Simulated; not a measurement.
Calculated with an electronic-structure code (gas phase, PBE0-D4/def2-TZVP geometries, no zero-point term in ΔE). CBS: MP2 limit from def2 TZ/QZ plus the TZ coupled-cluster correction, frozen cores. DFT in def2-TZVPP. B3LYP here is the variant with VWN-RPA as its local correlation; programs differ in this. For Br, Ge outer-core shells are correlated without core-valence functions, which leaves a few kJ/mol of doubt a bond. Scalar relativity is left out up to krypton. One conformer a species, not always the lowest.

Reaction (redistribution): `C=N[SiH2][GeH3]` + `[Cl][GeH2][Br]` → `C=N[SiH2]Br` + `[Cl][GeH2][GeH3]`

Is it downhill or uphill in electronic energy at CCSD(T)/CBS, and by how much? (Best estimate.)

Computed: Downhill: ΔE = -36.6 kJ/mol.

What do these levels give: PBE-D4, PBE0-D4, B2PLYP, r2SCAN, PBE0, B3LYP, MP2/def2-TZVPP, SCS-MP2/def2-TZVPP, CCSD/def2-TZVPP, HF/def2-QZVPP, MP2/def2-QZVPP, CCSD/CBS(def2)? (Best estimate.)

The calculation gave: PBE-D4 -27.6, PBE0-D4 -30.2, B2PLYP -33.1, r2SCAN -31.2, PBE0 -30.3, B3LYP -31.4, MP2/def2-TZVPP -36.4, SCS-MP2/def2-TZVPP -34.7, CCSD/def2-TZVPP -33.3, HF/def2-QZVPP -34.4, MP2/def2-QZVPP -39.1, CCSD/CBS(def2) -37.4 kJ/mol.

Largest T1 diagnostic among the species: 0.013.

Wall-clock times of runs on species here (5 to 11 atoms): PBE-D4/def2-TZVPP single point (4 runs), 1.6 to 2.7 s each; CCSD(T)/def2-TZVPP single point (4 runs), 27 s to 2.9 min each. They ran on 2 to 4 threads of Arm Neoverse V1 or Arm Neoverse V2 (where recorded). Some hosts were shared with other jobs. The program was a development build.
